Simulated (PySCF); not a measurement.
Two species compared at the same levels of theory.

First species: C6H5Cl.
SMILES: `C1C(C(Cl)=CC=1)=C`

Second species: C₅H₁₄OSSi₂.
SMILES with atom numbers: `[CH3:1][O:2][C@@H:3]1[SiH2:4][C@H:5]([CH3:6])[Si@H:7]1[S:8][CH3:9]` (hydrogens: H10, H11, H12 on C1; H13 on C3; H14, H15 on Si4; H16 on C5; H17, H18, H19 on C6; H20 on Si7; H21, H22, H23 on C9)

Cartesian coordinates in Å at the GFN2-xTB level; atoms count from 1:
```xyz
23
C5H14OSSi2 angstrom
C     -2.054   -1.882   -1.413
O     -0.851   -1.177   -1.296
C     -0.607   -0.705    0.028
Si    -1.651    0.836    0.574
C      0.008    1.793    0.777
C      0.136    3.099    0.004
Si     1.028    0.313    0.107
S      2.438   -0.405    1.563
C      2.880   -1.976    0.756
H     -2.908   -1.262   -1.110
H     -2.047   -2.787   -0.789
H     -2.158   -2.164   -2.459
H     -0.659   -1.557    0.723
H     -2.462    1.355   -0.525
H     -2.448    0.646    1.786
H      0.236    1.998    1.825
H     -0.561    3.844    0.386
H      1.143    3.504    0.088
H     -0.079    2.945   -1.051
H      1.699    0.444   -1.181
H      1.980   -2.546    0.550
H      3.517   -2.519    1.446
H      3.417   -1.771   -0.164
```

Levels: PBE0/pcSseg-1 for dipole moment, HOMO energy, LUMO energy and HOMO–LUMO gap; GFN2-xTB for rotational constant A and rotational constant C. Geometries: GFN2-xTB. Each species is one conformer at its optimised geometry, gas phase, non-relativistic unless stated; the electronic structure was computed with PySCF and density fitting.

Dipoles, sizes and rotational constants follow the conformer. The torsions of the flexible species, by atom-mapped SMILES:
- `[CH3:1][O:2][C@@H:3]1[SiH2:4][C@H:5]([CH3:6])[Si@H:7]1[S:8][CH3:9]`: C1–O2–C3–Si4 -76°, C5–Si7–S8–C9 167°

| property | column X | column Y |
| --- | --- | --- |
| dipole moment | 1.46 D | 1.34 D |
| HOMO energy | -6.38 eV | -6.55 eV |
| LUMO energy | -2.25 eV | -0.23 eV |
| HOMO–LUMO gap | 4.13 eV | 6.32 eV |
| rotational constant A | 3.904 GHz | 1.113 GHz |
| rotational constant C | 1.329 GHz | 0.519 GHz |

Which column belongs to which species?

Column X is the first species and column Y the second. The first has 12 atoms and 58 electrons, the second 23 and 96.

How does each property change from the first species to the second?

dipole moment -0.12 D; HOMO energy -0.17 eV; LUMO energy +2.02 eV; HOMO–LUMO gap +2.19 eV; rotational constant A -2.791 GHz; rotational constant C -0.810 GHz.

On the first: In atomic units the dipole is 0.57 e·bohr (1 au = 2.5417 D).

On the second: In atomic units the dipole is 0.53 e·bohr (1 au = 2.5417 D). A dipole of 1.34 D is allowed in C1, and pure rotational transitions are dipole-allowed.

Cost: of two timed runs behind this (PBE0/pcSseg-1 NMR shielding; inputs of 12 to 23 atoms), the shorter needed 18 s of wall time and the longer 2.6 min, on one thread of Arm Neoverse V2 or Intel Xeon at 2.5 GHz. The hosts were shared with other jobs, which can slow a run.
